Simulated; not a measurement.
Input: A basis named .json is the Basis Set Exchange file of that set.

Input:
```yaml
crystal:
  periodic: [false, false, false]
  atoms:
    - {symbol: P, position_ang: [-0.00000000, -0.00000000, -0.08928302]}
    - {symbol: H, position_ang: [0.00000000, 0.00000000, 1.33924536]}
basis:
  gaussian:
    orbitals: cc-pV_D+d_Z.json
magnetization: {spin_polarized: true, initial_magnetization: 2}
correlation: {method: fci, electrons: outside_noble_gas}
```

Problem. Which total energy does the run end on?

Solution. -341.39701 Eh (FCI/cc-pV(D+d)Z). The basis has 28 functions.
